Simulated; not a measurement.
Geometry optimisation, DFT PBE, scalar-relativistic, plane waves, PAW.

Input file:

```yaml
accuracy: low
crystal:
  lattice:
    - [7.67918, 0.0, 0.0]
    - [0.0, 7.67918, 0.0]
    - [0.0, 0.0, 17.2555]
  atoms:
    - { symbol: H, position: [0.409392, 0.0, 0.0579525] }
    - { symbol: H, position: [0.090608, 0.0, 0.0579525] }
    - { symbol: H, position: [0.909392, 0.0, 0.0579525] }
    - { symbol: H, position: [0.590608, 0.0, 0.0579525] }
    - { symbol: H, position: [0.409392, 0.5, 0.0579525] }
    - { symbol: H, position: [0.090608, 0.5, 0.0579525] }
    - { symbol: H, position: [0.909392, 0.5, 0.0579525] }
    - { symbol: H, position: [0.590608, 0.5, 0.0579525] }
    - { symbol: Si, position: [0.25, 0.0, 0.1081105] }
    - { symbol: Si, position: [0.75, 0.0, 0.1081105] }
    - { symbol: Si, position: [0.25, 0.5, 0.1081105] }
    - { symbol: Si, position: [0.75, 0.5, 0.1081105] }
    - { symbol: Si, position: [0.25, 0.25, 0.186781] }
    - { symbol: Si, position: [0.75, 0.25, 0.186781] }
    - { symbol: Si, position: [0.25, 0.75, 0.186781] }
    - { symbol: Si, position: [0.75, 0.75, 0.186781] }
    - { symbol: Si, position: [0.0, 0.25, 0.2654516] }
    - { symbol: Si, position: [0.5, 0.25, 0.2654516] }
    - { symbol: Si, position: [0.0, 0.75, 0.2654516] }
    - { symbol: Si, position: [0.5, 0.75, 0.2654516] }
    - { symbol: Si, position: [0.0, 0.0, 0.3441222] }
    - { symbol: Si, position: [0.5, 0.0, 0.3441222] }
    - { symbol: Si, position: [0.0, 0.5, 0.3441222] }
    - { symbol: Si, position: [0.5, 0.5, 0.3441222] }
    - { symbol: Si, position: [0.25, 0.0969069, 0.4204746] }
    - { symbol: Si, position: [0.75, 0.0969069, 0.4204746] }
    - { symbol: Si, position: [0.25, 0.4030931, 0.3996117] }
    - { symbol: Si, position: [0.75, 0.4030931, 0.3996117] }
    - { symbol: B, position: [0.428262, 0.647808, 0.5502883] }
    - { symbol: Cl, position: [0.438873, 0.8741462, 0.5654139] }
    - { symbol: Cl, position: [0.2269478, 0.5438281, 0.5654139] }
    - { symbol: Cl, position: [0.6189654, 0.5254499, 0.5654139] }
basis:
  ecutwfc: 420.0
kpoints:
  mp_grid: { grid: [1, 1, 1] }
hamiltonian:
  xc: pbe
  pseudopotentials: { kind: paw, paw: { folder: soft_1 } }
scf:
  occupations: { method: fermi_dirac, width: 0.05 }
  lower_state_search: "off"
relax:
  f_tol: 0.08
  max_steps: 25
  adjacent_minimum: "off"
  constraints: [{ sites: [0, 1, 2, 3, 4, 5, 6, 7, 8, 9, 10, 11] }]
```

Command:

```bash
$ dft run input.yaml --threads 1 --pin off --max-ram 3072MiB --backend cpu --events-out ev --progress --plain --runs-dir out
```

Where does it end, and by what steps?

It did not converge within its limit. Limits of this set-up: coarse k mesh, thin slab, slab without dipole correction, no dispersion correction for a molecule that may bind weakly, low accuracy level. After 24 steps the energy has fallen by 2.007 eV; Cl32 moved furthest, 2.07 Å. Joined: Si17–Si28 (3.23 → 2.62 Å), Si18–Si28 (3.23 → 2.62 Å).

```csv
step,energy less start (eV),largest force component (eV/Å),accepted
0,0.0000,1.638,yes
1,-0.7482,0.912,yes
2,-1.1209,0.909,yes
3,-1.3637,0.979,yes
4,-1.5363,0.408,yes
5,-1.6117,0.335,yes
6,-1.6595,0.301,yes
7,-1.6946,0.318,yes
8,-1.7320,0.296,yes
9,-1.7523,0.163,yes
10,-1.7627,0.476,yes
11,-1.7790,0.543,yes
12,-1.7550,0.946,no
13,-1.8199,0.433,yes
14,-1.8600,0.291,yes
15,-1.9158,0.270,yes
16,-1.9510,0.426,yes
17,-1.9754,0.252,yes
18,-1.9562,0.406,no
19,-1.9644,0.524,no
20,-1.9820,0.215,yes
21,-1.9882,0.122,yes
22,-1.9932,0.153,yes
23,-1.9963,0.390,yes
24,-2.0069,0.099,yes
```

```xyz
32
Lattice="7.6792 0.0000 0.0000 0.0000 7.6792 0.0000 0.0000 0.0000 17.2555" Properties=species:S:1:pos:R:3
H 3.144 0.000 1.000
H 0.696 0.000 1.000
H 6.983 0.000 1.000
H 4.535 0.000 1.000
H 3.144 3.840 1.000
H 0.696 3.840 1.000
H 6.983 3.840 1.000
H 4.535 3.840 1.000
Si 1.920 0.000 1.866
Si 5.759 0.000 1.866
Si 1.920 3.840 1.866
Si 5.759 3.840 1.866
Si 1.917 1.915 3.098
Si 5.760 1.941 3.257
Si 1.920 5.767 3.239
Si 5.758 5.746 3.163
Si 0.088 1.812 4.401
Si 3.750 1.815 4.397
Si -0.027 5.719 4.531
Si 3.866 5.723 4.534
Si -0.188 -0.055 5.849
Si 4.032 -0.049 5.847
Si -0.054 3.777 5.815
Si 3.888 3.778 5.814
Si 1.921 0.544 6.112
Si 5.762 0.609 7.318
Si 1.917 2.826 6.168
Si 5.757 2.493 5.943
B 3.273 4.794 10.589
Cl 3.700 6.353 9.936
Cl 1.816 3.987 10.052
Cl 4.296 4.017 11.773
```

Time of the run: 2.9 min on 1 thread of Arm Neoverse V1, with other jobs on the host, peak memory 0.71 GiB.
